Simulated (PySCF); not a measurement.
C₅H₇FO₃, singlet, at a GFN2-xTB geometry; M062X/STO-3G (PySCF).

Starting point, a job that works:

The PySCF input:
```python
from pyscf import gto, scf, dft

mol = gto.M(
    atom='''
C     2.15573175   -1.28139252    0.15319051
C     1.88249419   -0.05214001    0.56265108
F     2.80713338    0.67781153    1.20854290
C     0.58121896    0.66182709    0.39996774
O     0.32309313    1.72967712    0.88697556
O    -0.25879003   -0.04343278   -0.36276187
C    -1.55289247    0.52624254   -0.54928930
C    -2.38958239   -0.43327945   -1.38303749
O    -2.82045466   -1.48569687   -0.55395323
H     3.12143483   -1.72351365    0.32517004
H     1.40635785   -1.85668018   -0.35557155
H    -1.45184089    1.49413494   -1.05114403
H    -2.02423289    0.67871011    0.42662084
H    -1.77736006   -0.80935513   -2.21323218
H    -3.24895019    0.11676957   -1.79191564
H    -3.30221676   -2.13229494   -1.07979227
''',
    basis='sto-3g',
    verbose=4,
)

mf = dft.RKS(mol)
mf.xc = 'm062x'
mf.kernel()
mf.analyze()
```

It converges to -513.23778 Eh.

Edit:
```diff
 mf.xc = 'm062x'
+mf.disp = 'd3-bj'
 mf.kernel()
```

**Question.** What happens when this is run?

**Answer.** The dispersion key is misspelt. The program stops before any SCF cycle: `ValueError: Unknown dispersion version d3-bj.`.

Edit:
```diff
     atom='''
-C     2.15573175   -1.28139252    0.15319051
-C     1.88249419   -0.05214001    0.56265108
-F     2.80713338    0.67781153    1.20854290
-C     0.58121896    0.66182709    0.39996774
-O     0.32309313    1.72967712    0.88697556
-O    -0.25879003   -0.04343278   -0.36276187
-C    -1.55289247    0.52624254   -0.54928930
-C    -2.38958239   -0.43327945   -1.38303749
-O    -2.82045466   -1.48569687   -0.55395323
-H     3.12143483   -1.72351365    0.32517004
-H     1.40635785   -1.85668018   -0.35557155
-H    -1.45184089    1.49413494   -1.05114403
-H    -2.02423289    0.67871011    0.42662084
-H    -1.77736006   -0.80935513   -2.21323218
-H    -3.24895019    0.11676957   -1.79191564
-H    -3.30221676   -2.13229494   -1.07979227
+C     4.07374261   -2.42148092    0.28948811
+C     3.55739845   -0.09853034    1.06325644
+F     5.30471328    1.28087816    2.28381509
+C     1.09834465    1.25067194    0.75582949
+O     0.61055753    3.26861604    1.67614089
+O    -0.48904228   -0.08207606   -0.68552058
+C    -2.93454147    0.99445428   -1.03800634
+C    -4.51565627   -0.81877950   -2.61356208
+O    -5.32988685   -2.80756019   -1.04681989
+H     5.89865694   -3.25696877    0.61448232
+H     2.65763117   -3.50861704   -0.67193285
+H    -2.74358166    2.82350583   -1.98637433
+H    -3.82524577    1.28257623    0.80619655
+H    -3.35872374   -1.52945953   -4.18240267
+H    -6.13962605    0.22066251   -3.38622980
+H    -6.24028528   -4.02945345   -2.04051166
 ''',
```

**Question.** What does the program do after this edit?

**Answer.** Coordinates in bohr were typed where the program reads ångström. The run doesn't converge: `SCF not converged.`.

Edit:
```diff
 mf = dft.RKS(mol)
-mf.xc = 'm062x'
+mf.xc = 'm06x2'
 mf.kernel()
```

**Question.** What happens when this is run?

**Answer.** The functional is misspelt as m06x2. The program stops before any SCF cycle: `KeyError: "LibXCFunctional: name 'M06X2' not found."`.

Edit:
```diff
-H    -3.30221676   -2.13229494   -1.07979227
 ''',
```

**Question.** Predict the outcome of the edited job.

**Answer.** The line of atom 16 (H) was lost. The program stops before any SCF cycle: `RuntimeError: Electron number 69 and spin 0 are not consistent`.
